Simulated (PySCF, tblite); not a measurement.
Species: C₅H₁₃NOSi₂.
Z-matrix (Å and degrees, GFN2-xTB geometry), rows numbered from 1:
```
C 
Si  1  1.8940
N   2  1.7608  1  109.57
C   3  1.3463  2  117.96  1    65.79
O   4  1.2127  3  120.90  2     1.48
C   4  1.5252  3  115.60  2  -177.09
C   6  1.4940  4  107.91  3    73.38
C   7  1.3288  6  125.57  4  -106.38
Si  8  1.8814  7  127.35  6    -2.84
H   1  1.0859  2  111.45  3   174.67
H   1  1.0877  2  111.21  3    54.39
H   1  1.0861  2  110.54  3   -65.31
H   2  1.4592  1  113.47  3   120.94
H   2  1.4681  1  112.10  3  -111.51
H   3  1.0069  2  124.29  1  -112.18
H   6  1.0913  4  108.01  3  -167.33
H   6  1.0906  4  109.44  3   -47.53
H   7  1.0849  6  113.97  4    71.28
H   8  1.0839  7  116.78  6   178.24
H   9  1.4625  8  108.18  7  -167.63
H   9  1.4724  8  110.41  7    73.40
H   9  1.4658  8  111.50  7   -47.04
```

Computed, not measured: PBE0/pcSseg-1 in PySCF (dipole) on a GFN2-xTB geometry, gas phase.

Take the most abundant isotopes and a rigid rotor. The values belong to one conformer with, in the numbering `[CH3:1][SiH2:2][NH:3][C:4](=[O:5])[CH2:6]/[CH:7]=[CH:8]\[SiH3:9]`, C1–Si2–N3–C4 66°, Si2–N3–C4–O5 1°, N3–C4–C6–C7 73°, C4–C6–C7–C8 -106°.

Give the principal moments of inertia and the rotational constants in GHz.

Ia = 271.54, Ib = 879.63, Ic = 985.44 u·Å²; 505379 MHz·u·Å²/I gives 1861, 574.5 and 512.8 MHz, that is A = 1.8612, B = 0.5745, C = 0.5128 GHz.

What kind of rotor is it?

A near-prolate asymmetric top: κ = (2 × 574.5 − 1861 − 512.8)/(1861 − 512.8) = -0.91.

Is it planar, by Δ = Ic − Ia − Ib?

Not planar: Δ = Ic − Ia − Ib = -165.73 u·Å². For a rigid frame Δ = −2 Σ m c², so Σ m c² = 82.87 u·Å² lies off the ab plane: 23.74 from hydrogen and 59.13 from heavier atoms. The atom farthest from that plane is 2.13 Å away.

Give the other two planar moments, Paa and Pbb, and the rms extents of the mass along the axes.

Paa = Σ m a² = (Ib + Ic − Ia)/2 = 796.77 and Pbb = Σ m b² = (Ia + Ic − Ib)/2 = 188.67 u·Å². With the mass M = 159.05 u, the rms extents √(P/M) along a, b and c are 2.24, 1.09, 0.72 Å.

Predict some low-J microwave lines.

The dipole components are |μa| = 1.85 D, |μb| = 1.68 D, |μc| = 0.57 D. The squared components, which scale the intensities, stand as 1.00 : 0.83 : 0.10 (a : b : c). Some lines, for components of 0.1 D or more:

| type | branch | J(Ka,Kc) | MHz | lower level (cm⁻¹) |
| --- | --- | --- | --- | --- |
| c | Q | 5(1,5) ← 5(0,5) | 915 | 0.542 |
| b | R | 3(0,3) ← 2(1,2) | 2026 | 0.150 |
| a | R | 2(1,1) ← 1(1,0) | 2236 | 0.081 |
| b | R | 1(1,1) ← 0(0,0) | 2374 | 0.000 |
| b | R | 4(0,4) ← 3(1,3) | 3186 | 0.255 |
| c | Q | 3(2,2) ← 3(1,2) | 3769 | 0.268 |
| a | R | 4(3,1) ← 3(3,0) | 4354 | 0.613 |
| b | Q | 5(2,4) ← 5(1,5) | 4423 | 0.572 |
| c | R | 3(1,2) ← 2(0,2) | 4765 | 0.109 |
| a | R | 5(3,3) ← 4(3,2) | 5444 | 0.758 |
| a | R | 5(3,2) ← 4(3,1) | 5445 | 0.758 |
| b | R | 2(2,0) ← 1(1,1) | 6160 | 0.079 |
| b | R | 5(1,5) ← 4(0,4) | 6310 | 0.362 |
| b | Q | 3(3,1) ← 3(2,2) | 6589 | 0.393 |
| b | R | 3(2,2) ← 2(1,1) | 7122 | 0.156 |
| b | R | 3(2,1) ← 2(1,2) | 7318 | 0.150 |
| b | R | 4(2,2) ← 3(1,3) | 8519 | 0.255 |
| b | Q | 4(4,1) ← 4(3,2) | 9219 | 0.758 |
| b | R | 3(3,1) ← 2(2,0) | 9849 | 0.285 |
| b | Q | 5(5,1) ← 5(4,2) | 11853 | 1.247 |
| b | R | 4(4,0) ← 3(3,1) | 13572 | 0.613 |
| c | R | 5(4,2) ← 4(3,2) | 14660 | 0.758 |

Estimate the classical rotational partition function at 25 K, 50 K and 100 K.

Point group C1, symmetry number σ = 1; q = (√π/σ)·√((kT/h)³/(ABC)), k/h = 20836.6 MHz/K: 28500 at 25 K, 80500 at 50 K, 228000 at 100 K.

Its lowest GFN2-xTB frequency is 11 cm⁻¹, too small to tell a flat minimum from a shallow saddle. No vibrational averaging or centrifugal distortion is included, and the geometry carries the error of its method. A rigid rotor knows nothing of internal rotation, which can split or shift real lines. Quadrupole hyperfine structure (14N) is left out.

Wall-clock with 22 atoms in the input: PBE0/pcSseg-1 NMR shielding in PySCF, 59 s, on one thread of Arm Neoverse V1. Time covers all that its run computed. The hosts were shared with other jobs.
